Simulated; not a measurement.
Total energies of TaCp2(NCO)2 (C₁₂H₁₀N₂O₂Ta) from the program at PBE0-D4/def2-TZVP, gas phase (1 Eh = 27.2114 eV = 2625.5 kJ/mol). The reference geometry is relaxed at PBE-D4/def2-SVP.

| atom | x (Å) | y (Å) | z (Å) |
| --- | --- | --- | --- |
| Ta1 | -0.019 | -0.031 | -0.061 |
| C2 | 0.114 | 2.153 | 0.916 |
| C3 | -1.085 | 2.110 | 0.132 |
| C4 | -0.684 | 2.022 | -1.245 |
| C5 | 0.732 | 2.002 | -1.301 |
| C6 | 1.243 | 2.060 | 0.030 |
| H7 | 0.158 | 2.300 | 2.000 |
| H8 | -2.114 | 2.184 | 0.502 |
| H9 | -1.358 | 1.931 | -2.104 |
| H10 | 1.332 | 1.881 | -2.209 |
| H11 | 2.301 | 2.068 | 0.317 |
| C12 | 0.561 | -0.404 | 2.232 |
| C13 | 1.428 | -1.226 | 1.439 |
| C14 | 0.610 | -2.241 | 0.835 |
| C15 | -0.732 | -2.038 | 1.241 |
| C16 | -0.785 | -0.890 | 2.088 |
| H17 | 0.884 | 0.411 | 2.886 |
| H18 | 2.516 | -1.137 | 1.350 |
| H19 | 0.956 | -3.010 | 0.135 |
| H20 | -1.596 | -2.618 | 0.898 |
| H21 | -1.682 | -0.483 | 2.570 |
| N22 | -1.694 | -0.668 | -1.059 |
| C23 | -2.635 | -1.060 | -1.712 |
| O24 | -3.578 | -1.439 | -2.337 |
| N25 | 1.089 | -0.801 | -1.605 |
| C26 | 1.708 | -1.297 | -2.521 |
| O27 | 2.331 | -1.778 | -3.418 |

```tsv
state	geometry	energy (Eh)
charge 0 doublet	reference	-779.86998
charge 1 singlet	reference	-779.64356
charge -1 singlet	reference	-779.90927
free Ta atom (quartet)	–	-56.82257
free C atom (triplet)	–	-37.80537
free H atom (doublet)	–	-0.50104
free N atom (quartet)	–	-54.54382
free O atom (triplet)	–	-75.01860
```

In the def2 sets Ta takes a core potential; there is no spin–orbit coupling. Single mean-field runs in def2-TZVP are fitted with def2-universal-jkfit.

(1) Work out the vertical ionisation energy to the singlet.

(2) Work out the vertical electron affinity, to the singlet.

(3) Give the fundamental gap IE − EA, the Mulliken electronegativity (IE + EA)/2 and the hardness (IE − EA)/2.

(4) What is the binding energy per atom against free atoms?

(1) E(charge 1 singlet) − E(charge 0 doublet) = -779.64356 − (-779.86998) = 0.22642 Eh = 6.16 eV. For comparison, −ε of the highest occupied level of the spin that leaves is 4.79 eV at this level, 1.37 eV less.

(2) E(charge 0 doublet) − E(charge -1 singlet) = -779.86998 − (-779.90927) = 0.03929 Eh = 1.07 eV. The basis lacks diffuse functions, which makes affinities too small.

(3) From the values in Eh: IE − EA = 0.22642 − 0.03929 = 0.18713 Eh = 5.09 eV; (IE + EA)/2 = 3.62 eV; (IE − EA)/2 = 2.55 eV.

(4) Atoms: 1 × (-56.82257) + 12 × (-37.80537) + 10 × (-0.50104) + 2 × (-54.54382) + 2 × (-75.01860) = -774.62225 Eh. Binding: -774.62225 − (-779.86998) = 5.24773 Eh = 142.80 eV, or 5.29 eV for each of 27 atoms (no zero-point energy, no counterpoise term).

At PBE0-D4/def2-TZVP the highest occupied level of the charge -1 singlet lies above zero (up to 0.23 eV). By energy differences its removal costs 1.07 eV (vertical, to the charge 0 doublet, at PBE0-D4/def2-TZVP), and other spins of that charge weren't run; self-interaction error and the lack of diffuse functions both raise the level.

Run times: 3 timed runs behind this (PBE0-D4/def2-TZVP single point; inputs of 27 atoms) took 3.2 to 10 s of wall time each, on one NVIDIA H100 GPU, with 2 threads of AMD EPYC 7R13. Launch command: `dft run in.yaml --threads 2 --pin off --events-out ev --progress --plain --max-ram 22528MiB --backend cuda --devices 0, --max-vram 18GiB`. The hosts and some GPUs were shared with other jobs. The program was a development build.
